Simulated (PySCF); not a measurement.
Isomers of C7H13NO, mass 127.100 u with the commonest isotopes. Computed with PBE0-D3(BJ)/def2-SVP geometry optimisation, gas phase (PySCF 2.14.0). One conformer each, none proved a minimum here; rigid rotors.

Task: Order these by rotational constant C, smallest first.
A. `[CH2:1]=[CH:2][C:3](=[O:4])[N:5]([CH3:6])[CH:7]([CH3:8])[CH3:9]` with C1–C2–C3–O4 5°, C2–C3–N5–C6 5°, C3–N5–C7–C8 124°
B. `[CH3:1][CH2:2][C:3]([NH:4][CH:5]=[O:6])=[C:7]([CH3:8])[CH3:9]` with C1–C2–C3–N4 67°, C2–C3–N4–C5 30°, C3–N4–C5–O6 1°
C. `[CH2:1]=[C:2]([CH3:3])[C@H:4]([CH2:5][CH3:6])[C:7]([NH2:8])=[O:9]` with C1–C2–C4–C5 -120°, C2–C4–C5–C6 161°, C2–C4–C7–N8 -55°, C4–C7–N8–H 12° and 175°

Result: B (854.7 MHz), A (891.8 MHz), C (1035 MHz).

Task: Order these by rotational constant A, smallest first.
A. `[CH2:1]=[C:2]([CH3:3])[C@H:4]([CH2:5][CH3:6])[C:7]([NH2:8])=[O:9]` with C1–C2–C4–C5 -120°, C2–C4–C5–C6 161°, C2–C4–C7–N8 -55°, C4–C7–N8–H 12° and 175°
B. `[CH3:1][CH2:2][C:3]([NH:4][CH:5]=[O:6])=[C:7]([CH3:8])[CH3:9]` with C1–C2–C3–N4 67°, C2–C3–N4–C5 30°, C3–N4–C5–O6 1°
C. `[CH2:1]=[CH:2][C:3](=[O:4])[N:5]([CH3:6])[CH:7]([CH3:8])[CH3:9]` with C1–C2–C3–O4 5°, C2–C3–N5–C6 5°, C3–N5–C7–C8 124°

Result: A (1857 MHz), B (2240 MHz), C (3032 MHz).

Task: Order these by out-of-plane moment Σ m c² = (Ia + Ib − Ic)/2, largest first.
A. `[CH2:1]=[CH:2][C:3](=[O:4])[N:5]([CH3:6])[CH:7]([CH3:8])[CH3:9]` with C1–C2–C3–O4 5°, C2–C3–N5–C6 5°, C3–N5–C7–C8 124°
B. `[CH2:1]=[C:2]([CH3:3])[C@H:4]([CH2:5][CH3:6])[C:7]([NH2:8])=[O:9]` with C1–C2–C4–C5 -120°, C2–C4–C5–C6 161°, C2–C4–C7–N8 -55°, C4–C7–N8–H 12° and 175°
C. `[CH3:1][CH2:2][C:3]([NH:4][CH:5]=[O:6])=[C:7]([CH3:8])[CH3:9]` with C1–C2–C3–N4 67°, C2–C3–N4–C5 30°, C3–N4–C5–O6 1°

Result: B (75.36 u·Å²), A (54.77 u·Å²), C (33.49 u·Å²).

```csv
SMILES,point group,Ia (u·Å²),Ib (u·Å²),Ic (u·Å²),κ,μa (D),μb (D),μc (D)
C=C(C)[C@H](CC)C(N)=O,C1,272.13,367.07,488.47,-0.17,2.79,0.29,1.24
C=CC(=O)N(C)C(C)C,C1,166.71,509.56,566.72,-0.91,1.03,3.13,0.36
CCC(NC=O)=C(C)C,C1,225.65,432.63,591.31,-0.55,2.83,1.11,1.88
```

Run times: 3 timed runs behind this (PBE0-D3(BJ)/def2-SVP geometry optimisation; inputs of 22 atoms) took 3.9 to 7.4 min of wall time each, on one thread of Arm Neoverse V2 or Intel Xeon Platinum 8488C (where recorded). Some hosts were shared, so the times are rough.
